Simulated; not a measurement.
Consider the redistribution: `CSB(O)Cl` + `[O]1[SiH2][GaH]1` → `CSBO` + `[Cl][Ga]1[O][SiH2]1`.

Computed with an electronic-structure code on PBE0-D4/def2-TZVP structures; ΔE is electronic, products minus reactants. CCSD(T)/CBS is the MP2 limit (def2-TZVPP, def2-QZVPP) plus CCSD(T) − MP2 in def2-TZVPP, frozen cores. DFT in def2-TZVPP. B3LYP here is the variant with VWN-RPA as its local correlation; programs differ in this. For Ga outer-core shells are correlated without core-valence functions, which leaves a few kJ/mol of doubt a bond. Scalar relativity is left out up to krypton. Each species was taken in one conformer, which may not be the lowest.

`CSB(O)Cl`:

Z-matrix (Å, degrees):
```
C
S 1 1.810
H 1 1.088 2 110.7
H 1 1.089 2 106.7 3 119.1
H 1 1.088 2 110.7 3 -121.9
B 2 1.789 1 101.3 3 60.6
Cl 6 1.773 2 117.7 1 -180.0
O 6 1.352 2 121.7 1 0.0
H 8 0.962 6 113.0 2 -179.9
```

`[O]1[SiH2][GaH]1`:

Cartesian coordinates in Å:
```
O -0.668 0.312 0.884
Si -0.465 -0.650 -0.435
Ga 1.051 0.885 0.276
H -1.373 -0.435 -1.594
H -0.324 -2.113 -0.209
H 1.778 2.001 1.078
```

`CSBO`:

```xyz
9

C    -0.054   -1.206   -1.111
S     0.141   -0.971    0.672
B     0.047    0.812    0.834
O     0.159    1.343    2.076
H    -0.171   -0.243   -1.607
H     0.826   -1.712   -1.506
H    -0.934   -1.819   -1.299
H    -0.112    1.495   -0.141
H     0.099    2.300    2.081
```

`[Cl][Ga]1[O][SiH2]1`:

```xyz
6

Cl   -2.539   -1.781    1.223
Ga   -0.811   -1.019    0.251
O    -0.443    0.861    0.578
Si    0.792    0.485   -0.404
H     0.827    1.027   -1.787
H     2.174    0.428    0.138
```

Q: Is it downhill or uphill in electronic energy at CCSD(T)/CBS, and by how much? (Estimate.)

A: Computed: Downhill: ΔE = -28.7 kJ/mol.

Q: What do these levels give: PBE-D4, r2SCAN-D4, B3LYP-D4, ωB97X-V, B2PLYP, PBE, r2SCAN, SCS-MP2/def2-TZVPP, HF/def2-QZVPP, MP2/def2-QZVPP, SCS-MP2/def2-QZVPP, CCSD/CBS(def2)? (Best estimate.)

A: The calculation gave: PBE-D4 -22.5, r2SCAN-D4 -24.1, B3LYP-D4 -29.7, ωB97X-V -24.7, B2PLYP -31.8, PBE -25.1, r2SCAN -24.6, SCS-MP2/def2-TZVPP -29.8, HF/def2-QZVPP -41.5, MP2/def2-QZVPP -27.3, SCS-MP2/def2-QZVPP -30.3, CCSD/CBS(def2) -30.0 kJ/mol.

Largest T1 diagnostic among the species: 0.017.

In def2-TZVPP, CCSD(T) changes the Hartree–Fock value by +14.4 kJ/mol (the triples alone add +1.4 kJ/mol) and MP2 changes it by +15.2 kJ/mol. The D4 term adds +4.2 kJ/mol with B3LYP and +2.1 kJ/mol with PBE0; it sums over pairs of atoms, weighted by their polarisabilities, and B3LYP, whose exchange is more repulsive, gets the larger term.

Wall times of runs on species here (6 to 9 atoms): PBE-D4/def2-TZVPP single point (4 runs), 1.7 to 3.2 s each on 2 to 4 threads; B3LYP-D4/def2-TZVPP single point (4 runs), 2.8 to 7 s each on 2 to 4 threads; r2SCAN-D4/def2-TZVPP single point (4 runs), 3 to 8 s each on 2 to 4 threads; MP2/def2-QZVPP single point (4 runs), 12 to 23 s each on 2 to 4 threads; PBE0-D4/def2-TZVP relaxation (4 runs), 14 to 72 s each on 2 to 4 threads; PBE0-D4/def2-TZVP vibrational analysis (3 runs), 54 s to 2 min each on 2 threads. They ran on various Arm Neoverse and Intel Xeon processors. The hosts were shared with other jobs. The program was a development build.
